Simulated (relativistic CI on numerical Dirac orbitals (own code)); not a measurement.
# Inner-shell lines of Fl93+

Method of calculation: Dirac-Coulomb-Breit CI, orbitals from a KLI potential per configuration, model QED (radiative potential, 1s self-energy scaled to tabulated hydrogen-like ionisation energies up to Z = 110 and extrapolated), unscaled Slater integrals (own radial code, finite nucleus).

Configurations in the expansion (outside the closed core 2s2 2p6 3s2 3p6): 1s2 3d3, 1s 3d3 4p. Levels of other configurations are missing.

The table holds the strongest lines. The upper levels have an inner-shell vacancy. Auger decay, open to those above the ionisation limit, is not computed, and radiative decays to configurations outside the model are missing too. Absolute energies can be off by a few tenths of a per cent, so close lines can change order. LS names give the leading component, which can be well under half, for lower levels too. Brackets number the levels in order of energy.

```csv
E (eV),Upper,Lower,A (s⁻¹),gA (s⁻¹)
199622.8,1s 3d3 4p 2H°_11/2 [26],1s2 3d3 2H_9/2 [4],3.77e+15,4.52e+16
199646.5,1s 3d3 4p 2I°_13/2 [52],1s2 3d3 2H_11/2 [10],3.76e+15,5.26e+16
199649.4,1s 3d3 4p 4G°_11/2 [49],1s2 3d3 4F_9/2 [9],3.60e+15,4.32e+16
199658.9,1s 3d3 4p 4G°_11/2 [57],1s2 3d3 2H_11/2 [10],3.36e+15,4.04e+16
199676.1,1s 3d3 4p 4G°_11/2 [89],1s2 3d3 4F_9/2 [17],3.78e+15,4.53e+16
200880.9,1s 3d3 4p 2F°_5/2 [87],1s2 3d3 2D_3/2 [1],8.02e+15,4.81e+16
200897.2,1s 3d3 4p 2D°_5/2 [140],1s2 3d3 2D_5/2 [7],8.80e+15,5.28e+16
200901.0,1s 3d3 4p 2F°_7/2 [141],1s2 3d3 2D_5/2 [7],9.11e+15,7.28e+16
200901.6,1s 3d3 4p 2G°_7/2 [126],1s2 3d3 2H_9/2 [4],5.04e+15,4.03e+16
200901.7,1s 3d3 4p 2G°_7/2 [131],1s2 3d3 2G_7/2 [5],6.62e+15,5.30e+16
200903.2,1s 3d3 4p 2H°_9/2 [132],1s2 3d3 2G_7/2 [5],8.31e+15,8.31e+16
200903.4,1s 3d3 4p 2H°_9/2 [128],1s2 3d3 2H_9/2 [4],5.83e+15,5.83e+16
200905.0,1s 3d3 4p 2I°_11/2 [129],1s2 3d3 2H_9/2 [4],8.16e+15,9.80e+16
200907.2,1s 3d3 4p 4G°_11/2 [160],1s2 3d3 2H_11/2 [10],3.63e+15,4.36e+16
200915.3,1s 3d3 4p 2G°_9/2 [171],1s2 3d3 2H_11/2 [10],5.05e+15,5.05e+16
200917.9,1s 3d3 4p 4D°_7/2 [177],1s2 3d3 4P_5/2 [13],9.19e+15,7.35e+16
200918.5,1s 3d3 4p 4G°_9/2 [152],1s2 3d3 4F_7/2 [8],6.76e+15,6.76e+16
200918.5,1s 3d3 4p 4F°_7/2 [153],1s2 3d3 4F_7/2 [8],5.53e+15,4.42e+16
200919.2,1s 3d3 4p 2D°_5/2 [180],1s2 3d3 4P_5/2 [13],6.64e+15,3.98e+16
200919.7,1s 3d3 4p 4G°_11/2 [158],1s2 3d3 4F_9/2 [9],5.39e+15,6.47e+16
200920.3,1s 3d3 4p 2F°_5/2 [176],1s2 3d3 4P_3/2 [11],6.96e+15,4.18e+16
200920.8,1s 3d3 4p 2H°_11/2 [175],1s2 3d3 2H_11/2 [10],5.47e+15,6.57e+16
200921.5,1s 3d3 4p 2G°_9/2 [161],1s2 3d3 4F_9/2 [9],5.44e+15,5.44e+16
200922.5,1s 3d3 4p 2D°_5/2 [195],1s2 3d3 2F_7/2 [14],7.61e+15,4.57e+16
200923.7,1s 3d3 4p 2G°_9/2 [196],1s2 3d3 2F_7/2 [14],8.43e+15,8.43e+16
200925.1,1s 3d3 4p 2F°_5/2 [200],1s2 3d3 2F_5/2 [15],6.86e+15,4.11e+16
200925.7,1s 3d3 4p 2I°_13/2 [183],1s2 3d3 2H_11/2 [10],8.41e+15,1.18e+17
200926.0,1s 3d3 4p 2G°_7/2 [201],1s2 3d3 2F_5/2 [15],5.37e+15,4.30e+16
200927.0,1s 3d3 4p 2F°_5/2 [209],1s2 3d3 2D_3/2 [16],8.46e+15,5.08e+16
200939.4,1s 3d3 4p 4G°_11/2 [214],1s2 3d3 4F_9/2 [17],9.11e+15,1.09e+17
200939.8,1s 3d3 4p 2D°_5/2 [222],1s2 3d3 2P_3/2 [18],8.74e+15,5.24e+16
200940.2,1s 3d3 4p 2F°_7/2 [229],1s2 3d3 2D_5/2 [19],9.75e+15,7.80e+16
200940.6,1s 3d3 4p 2G°_9/2 [215],1s2 3d3 4F_9/2 [17],9.37e+15,9.37e+16
200944.0,1s 3d3 4p 2D°_5/2 [230],1s2 3d3 2D_5/2 [19],7.80e+15,4.68e+16
200945.8,1s 3d3 4p 2F°_7/2 [217],1s2 3d3 4F_9/2 [17],5.36e+15,4.29e+16
```

Run time: the calculation behind this took 0.39 s (wall time) on one thread (processor not recorded).
